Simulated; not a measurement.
Reaction (redistribution): `[OH][Zn][O][SiH3]` + `CC1=C[SiH2]1` → `[SiH3]C1=C[SiH2]1` + `C[O][Zn][OH]`

Program: an electronic-structure code. Geometries: PBE0-D4/def2-TZVP. ΔE: electronic, gas phase. CBS: MP2 limit from def2 TZ/QZ plus the TZ coupled-cluster correction, frozen cores. DFT in def2-TZVPP. B3LYP here is the variant with VWN-RPA as its local correlation; programs differ in this. Scalar relativity is left out up to krypton. One conformer a species, not always the lowest.

`[OH][Zn][O][SiH3]`:

```xyz
8

O     1.266    2.979    0.354
Zn    0.845    1.280    0.151
O     0.567   -0.449    0.051
Si   -0.603   -1.570   -0.045
H     0.864    3.576   -0.280
H     0.009   -2.924    0.011
H    -1.580   -1.443    1.076
H    -1.368   -1.450   -1.320
```

`CC1=C[SiH2]1`:

Z-matrix (Å, degrees):
```
C
C 1 1.478
H 1 1.093 2 111.9
H 1 1.093 2 110.4 3 121.2
H 1 1.093 2 110.4 3 -121.2
C 2 1.332 1 138.0 3 -0.1
Si 2 1.815 1 154.1 3 179.9
H 6 1.084 2 135.5 1 0.0
H 7 1.484 2 121.9 1 -75.8
H 7 1.484 2 121.9 1 75.8
```

`[SiH3]C1=C[SiH2]1`:

Z-matrix (Å, degrees):
```
Si
C 1 1.845
H 1 1.488 2 111.4
H 1 1.486 2 109.1 3 120.7
H 1 1.486 2 109.1 3 -120.7
C 2 1.336 1 139.4 3 -0.0
Si 2 1.828 1 153.3 3 -179.9
H 6 1.084 2 134.5 1 0.0
H 7 1.481 2 121.0 1 -75.6
H 7 1.481 2 121.0 1 75.5
```

`C[O][Zn][OH]`:

Cartesian coordinates in Å:
```
C 0.721 -0.468 1.292
O 0.907 -0.201 -0.071
Zn -0.360 0.243 -1.213
O -1.547 0.573 -2.478
H 1.690 -0.729 1.729
H 0.041 -1.312 1.473
H 0.334 0.398 1.846
H -1.786 1.496 -2.579
```

(1) Is it downhill or uphill in electronic energy at CCSD(T)/CBS, and by how much? (An estimate is asked.)

(2) What do these levels give: r2SCAN-D4, B3LYP-D4, CAM-B3LYP-D4, ωB97X-V, BLYP, B3LYP, r2SCANh, r2SCAN0, HF/def2-SVP, SCS-MP2/def2-TZVPP, CCSD/def2-TZVPP, MP2/def2-QZVPP? (Estimate.)

Largest T1 diagnostic among the species: 0.017.

Answers

(1) The calculation gave: Uphill: ΔE = +1.80 eV.

(2) The program gave: r2SCAN-D4 1.75, B3LYP-D4 1.72, CAM-B3LYP-D4 1.78, ωB97X-V 1.76, BLYP 1.64, B3LYP 1.73, r2SCANh 1.78, r2SCAN0 1.82, HF/def2-SVP 1.80, SCS-MP2/def2-TZVPP 1.85, CCSD/def2-TZVPP 1.82, MP2/def2-QZVPP 1.88 eV.

Leaving LDA and LC-ωPBE aside and taking each functional with its dispersion term where it has one, the values, not all of them listed here, spread over 0.25 eV, from revPBE-D4 to BHLYP-D4. LDA lies +0.07 eV from PBE without D4. At CCSD(T), def2-SVP lies −0.08 eV from the extrapolated value and def2-TZVPP −0.01 eV.

Wall times of runs on species here (8 to 10 atoms): revPBE-D4/def2-TZVPP single point (4 runs), 1.3 to 2.4 s each on 2 to 4 threads; PBE0-D4/def2-TZVPP single point (4 runs), 2 to 3.3 s each on 2 to 4 threads; CCSD(T)/def2-SVP single point (2 runs), 2.7 to 2.9 s each on 2 threads; r2SCAN-D4/def2-TZVPP single point (4 runs), 3 to 5.5 s each on 2 to 4 threads; MP2/def2-QZVPP single point (2 runs), 22 to 26 s each on 2 threads; PBE0-D4/def2-TZVP vibrational analysis (4 runs), 68 s to 2.5 min each on 2 to 4 threads. They ran on Arm Neoverse V1 or Arm Neoverse V2. The hosts were shared, so the times are rough. The program was a development build.
